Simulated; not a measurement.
C₂H₈O₂Si, SMILES `CO[SiH2]OC`, charge 0, multiplicity 1.

Q: Give a relaxed structure at PBE0-D4/def2-TZVP. (Estimate.)

A: the program gave:
Z-matrix (Å, degrees):
```
C
O 1 1.407
H 1 1.096 2 111.7
H 1 1.096 2 111.6 3 121.7
H 1 1.091 2 108.1 3 -119.1
Si 2 1.630 1 123.3 3 -60.0
O 6 1.630 2 105.0 1 180.0
H 6 1.492 2 110.8 1 -60.3
H 6 1.492 2 110.8 1 60.3
C 7 1.407 6 123.3 2 180.0
H 10 1.096 7 111.7 6 -60.0
H 10 1.096 7 111.6 6 61.7
H 10 1.091 7 108.1 6 -179.1
```
Point group C2v.
This is one stationary point; other conformers may exist.

Wall time of a run on this molecule (13 atoms): PBE0-D4/def2-TZVP relaxation, 39 s. It ran on one NVIDIA H100 GPU, with 2 threads of AMD EPYC 7R13. The host and GPU were shared with other jobs. The program was a development build.
